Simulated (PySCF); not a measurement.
# Polarisability and C₆ of Pa⁷¹⁺ (protactinium, charge +71)

[Ar] 3d2, high-spin 3F determinant. All numbers are calculated (PySCF 2.14, the spin-free X2C one-electron Hamiltonian (Gaussian nucleus), in an uncontracted even-tempered set (17 s from 23 bohr⁻², ratio 2.5; 13 p from 30 bohr⁻², ratio 2.5; 7 d from 30 bohr⁻², ratio 2.5; 4 f from 110 bohr⁻², ratio 2.7; 3 g from 160 bohr⁻², ratio 2.7)). Coupled (time-dependent) response in atomic units; α is the mean over directions.

| method | mean α (bohr³) | C₆ (like pair) | S(−4) |
| --- | --- | --- | --- |
| UHF | 0.001190 | 4.644e-05 | 1.027e-06 |
| PBE0 | 0.001187 | 4.628e-05 | 1.026e-06 |

S(−4) is the Cauchy moment in α(ω) = α(0) + S(−4) ω² + …

Spin-orbit coupling is absent.

α(iu) at UHF:

```json
{"u (hartree)": "0", "α(iu) (bohr³)": "0.001190"}
{"u (hartree)": "4.00", "α(iu) (bohr³)": "0.001173"}
{"u (hartree)": "8.00", "α(iu) (bohr³)": "0.001128"}
{"u (hartree)": "16.0", "α(iu) (bohr³)": "0.0009821"}
{"u (hartree)": "24.0", "α(iu) (bohr³)": "0.0008197"}
{"u (hartree)": "32.0", "α(iu) (bohr³)": "0.0006798"}
{"u (hartree)": "40.0", "α(iu) (bohr³)": "0.0005708"}
{"u (hartree)": "60.0", "α(iu) (bohr³)": "0.0004014"}
{"u (hartree)": "80.0", "α(iu) (bohr³)": "0.0003120"}
{"u (hartree)": "120", "α(iu) (bohr³)": "0.0002203"}
{"u (hartree)": "200", "α(iu) (bohr³)": "0.0001361"}
```

A single London oscillator, α(iu) = α/(1 + u²/ω²), gives C₆ = (3/4) ω α². Matching the computed C₆ needs ω = 4 × 4.644e-05 / (3 × 0.001190²) = 43.7 hartree.

For an ion, C₆ is the dispersion term alone; charge-induced terms of lower order in 1/R come first.

Spin-orbit coupling is strong in this species (close to jj coupling), so the high-spin LS determinant is a model state, not a physical level.
